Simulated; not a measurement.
Cost against result

The pair of H₂Te (SMILES [TeH2], atoms 1–3) and OCS (SMILES O=C=S, atoms 4–6), both closed shells, in one local arrangement (a lower one may exist), relaxed at PBE0-D4/def2-TZVP:

| atom | x (Å) | y (Å) | z (Å) |
| --- | --- | --- | --- |
| Te1 | 0.3612 | -0.5756 | -1.7704 |
| H2 | 0.7690 | 0.4776 | -2.9818 |
| H3 | -1.0948 | 0.1878 | -1.5797 |
| O4 | -0.8512 | -0.8793 | 1.6288 |
| C5 | -0.0988 | -0.1182 | 2.0600 |
| S6 | 0.9145 | 0.9077 | 2.6431 |

Interaction energies are counterpoise-corrected; the time is that of the whole pair.

Computed with an electronic-structure code (basis: as named in each row); correlated methods freeze the cores. Filled d shells of the heavier atoms are correlated. Core potentials replace the inner electrons of the atoms past krypton. The def2 sets are not built for correlating such inner shells, so the correlated values are less sure here. B3LYP uses VWN-RPA correlation. Extrapolation: Hartree–Fock as exp(−7.88 √X), correlation as X^−2.97.

Times are rough, for one single point on 4 threads of a shared host (Arm Neoverse V1).

The estimate by CCSD(T) at an estimated basis limit (MP2 extrapolated from triple and quadruple zeta, plus CCSD(T) − MP2 in triple zeta) is -1.40 kcal/mol.

```tsv
method	basis	time (s)	interaction energy (kcal/mol)	method less estimate
SPW92	def2-SVP	under 1	-1.61	-0.20
PBE-D4	def2-SVP	under 1	-1.52	-0.12
PBE0-D4	def2-SVP	under 1	-1.51	-0.10
PBE-D4	def2-TZVPPD	2	-1.65	-0.25
revPBE-D4	def2-TZVPPD	2	-1.60	-0.19
BLYP-D4	def2-TZVPPD	2	-1.65	-0.25
CCSD(T)	def2-SVP	2	-0.26	1.14
PBE0-D4	def2-TZVPPD	3	-1.56	-0.15
B3LYP-D4	def2-TZVPPD	3	-1.70	-0.29
HSE06-D4	def2-TZVPPD	3	-1.55	-0.15
wB97M-V	def2-SVP	3	-1.30	0.11
r2SCAN-D4	def2-TZVPPD	3	-1.25	0.16
B2PLYP	def2-TZVPPD	5	-0.44	0.96
B97M-V	def2-TZVPPD	6	-1.26	0.14
wB97X-V	def2-TZVPPD	6	-1.32	0.08
wB97M-V	def2-TZVPPD	8	-1.34	0.07
MP2	def2-QZVPPD	11	-1.63	-0.23
CCSD(T)	def2-TZVPPD	110	-1.12	0.29
```

The T1 diagnostic stays at or below 0.021.
